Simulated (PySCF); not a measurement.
The numbers are results of B3LYP-D3(BJ)/def2-TZVP // PBE-D3(BJ)/def2-SVP (PySCF), not measurements. Isolated molecules, 0 K electronic values unless said otherwise. One relaxed conformer stands for a flexible species; it need not be the lowest. B3LYP has the VWN-RPA correlation part, as in Gaussian. 

Reference species: [Zn(CH3)(Cl)] (neutral, multiplicity 1).

```yaml
LUMO: -0.86 eV
HOMO: -8.36 eV
charge on the central atom (Mulliken): 0.45 e
mean_distance_from_the_central_atom_to_its_bonded_neighbours: 2.027 Å
```

Changed species: [Zn(CH3)(OCH3)] (Y = OCH3; the reference has Y = Cl).

**Question.** Predict the effect on the LUMO, HOMO, charge on the central atom (Mulliken) and mean distance from the central atom to its bonded neighbours.

**Answer.** the LUMO rises by 0.22 eV, to -0.64 eV; the HOMO increases by 1.47 eV, to -6.89 eV; the charge on the central atom (Mulliken) rises by 0.02 e, to 0.47 e; the mean distance from the central atom to its bonded neighbours falls by 0.168 Å, to 1.859 Å.
